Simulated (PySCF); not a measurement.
**TDDFT excited states: C3H9BO**

B(OCMe2)H3, C3H9BO.
Cartesian coordinates in Å at the PBE0-D3(BJ)/def2-SVP level; atoms count from 1:
```xyz
14
C3H9BO angstrom
B     -0.502   -1.041   -1.744
O     -0.454   -0.968   -0.163
C     -0.006   -0.020    0.490
C     -0.030   -0.111    1.975
C      0.545    1.179   -0.180
H      0.992    0.007    2.370
H     -0.623    0.722    2.385
H     -0.453   -1.070    2.297
H     -0.224    1.579   -0.864
H      1.361    0.856   -0.849
H      0.890    1.944    0.525
H      0.666   -0.926   -2.110
H     -1.180   -0.076   -2.092
H     -1.000   -2.120   -1.997
```

Method: PySCF 2.14.0, density-fitted response routines, TDDFT wB97X-D/def2-SVPD, vertical, gas phase, core orbitals frozen in the response.

```csv
state,λ (nm),E (eV),f,"main configurations (H = HOMO, L = LUMO)"
S1,261.8,4.74,0.0011,"H→L (87%), H-2→L (12%)"
S2,235.8,5.26,0.120,H-1→L (99%)
S3,207.5,5.98,0.0005,"H-2→L (84%), H→L (12%)"
S4,162.4,7.63,0.069,"H-1→L+1 (72%), H-1→L+2 (15%)"
S5,161.6,7.67,0.028,"H→L+1 (69%), H→L+2 (13%)"
S6,150.1,8.26,0.0069,"H-4→L (46%), H-5→L (45%)"
S7,148.5,8.35,0.028,"H→L+2 (52%), H→L+4 (27%)"
S8,148.5,8.35,0.0061,"H-5→L (37%), H-4→L (20%), H-1→L+2 (18%)"
S9,147.4,8.41,0.013,"H-1→L+2 (36%), H-4→L (21%), H-1→L+4 (18%)"
S10,142.5,8.70,0.122,H-3→L (86%)
```

Triplets (Tamm–Dancoff): T1 4.41 eV, H-1→L (92%); T2 4.43 eV, H→L (74%), H-2→L (23%); T3 5.71 eV, H-2→L (70%), H→L (25%); T4 6.86 eV, H-3→L (84%).

The lowest singlet lies at 4.74 eV (262 nm, ultraviolet) and is very weak; its leading configuration is HOMO→LUMO (87%). The largest oscillator strength of a single state is 0.122. S7/S8 lie within about 0.01 eV of each other. Löwdin shares by element: HOMO boron 39%, hydrogen 36% or more, oxygen 12%; LUMO carbon 56%, oxygen 27% (atoms not listed hold the other 16%). Weighted by f, the mean energy of these states is 7.33 eV. Of the 10 states listed, 6 reach f = 0.01 and none stays under 0.0005. The listed states span 3.96 eV, and the widest gap between neighbours is 1.66 eV (S3 to S4). Only the lowest 10 singlets were computed, as vertical energies without vibronic structure.

One conformer stands for the species.

Time and hardware: the TDDFT wB97X-D/def2-SVPD run behind this (14 atoms in its input) took 60 s of wall time on one thread of AMD EPYC, with a peak memory of 0.88 GiB. The host was shared, so the time is rough.
